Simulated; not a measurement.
The gradient vanishes at this geometry of CI2 (point group D∞h).

```xyz
3

C      0.0000     0.0000     0.0000
I      0.0000     0.0000     2.2944
I      0.0000     0.0000    -2.2944
```
Charge 0, spin multiplicity 1.

Task: A frequency calculation with PBE-D3(BJ)/def2-TZVP with def2 ECPs, restricted as run follows. What does it show?

Result: Saddle of order 2, 487i, 487i cm⁻¹. Harmonic wavenumbers (cm⁻¹): 487i, 487i, 145, 275. The lowest imaginary mode moves mainly C1. Stepping along it and relaxing lowers the energy by 202.5 kJ/mol: the bonds are kept, in a shape that is bent, 112° (that point against this one: C–I 2.11 against 2.29 Å; sorted bond angles differing by up to 68°), and the point group is then C2v (minimum). The finite-difference Hessian keeps the D3 coordination weights fixed. The multiplicity was held at 1; other spin states were not compared, and one may lie lower.
